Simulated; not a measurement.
Consider the substitution at a C–N bond: `OCN1CO[SiH2]1` + `NC=C=O` → `O=C=CNCO` + `C1N[SiH2]O1`.

Program: an electronic-structure code. Geometries: PBE0-D4/def2-TZVP. ΔE: electronic, gas phase. CCSD(T)/CBS adds triple-zeta CCSD(T) − MP2 to the extrapolated MP2 energy (def2 sets, frozen cores). Functionals use def2-TZVPP. B3LYP here is the variant with VWN-RPA as its local correlation; programs differ in this. One conformer a species, not always the lowest.

```tsv
level	ΔE (kJ/mol)	difference from CCSD(T)/CBS
PBE-D4	20.5	2.9
r2SCAN-D4	18.3	0.7
ωB97X-V	19.0	1.4
ωB97M-V	18.9	1.3
B2PLYP	18.5	0.9
PBE	18.6	1.0
r2SCAN	17.7	0.1
PBE0	18.4	0.8
B3LYP	18.5	0.9
HF/def2-TZVPP	17.3	-0.3
SCS-MP2/def2-TZVPP	18.2	0.6
CCSD/def2-TZVPP	18.4	0.8
HF/def2-QZVPP	17.0	-0.6
MP2/def2-QZVPP	18.1	0.5
SCS-MP2/def2-QZVPP	17.6	0.0
CCSD/CBS(def2)	17.4	-0.2
CCSD(T)/CBS	17.6	0
```

Largest T1 diagnostic among the species: 0.015.

The D4 term adds +3.0 kJ/mol with B3LYP and +1.8 kJ/mol with PBE0; it sums over pairs of atoms, weighted by their polarisabilities, and B3LYP, whose exchange is more repulsive, gets the larger term.

CCSD(T)/CBS has its own doubt, a few kJ/mol and more with outer-core shells, so smaller differences from it don't rank the levels.

Wall-clock times of runs on species here (7 to 13 atoms): PBE-D4/def2-TZVPP single point (4 runs), 1.4 to 2.8 s each on 2 to 4 threads, plus one NVIDIA H100 GPU for one of the runs; PBE0-D4/def2-TZVP vibrational analysis (2 runs), 47 s to 2 min each on 2 threads. They ran on various AMD EPYC and Arm Neoverse processors. The hosts and some GPUs were shared with other jobs. The program was a development build.
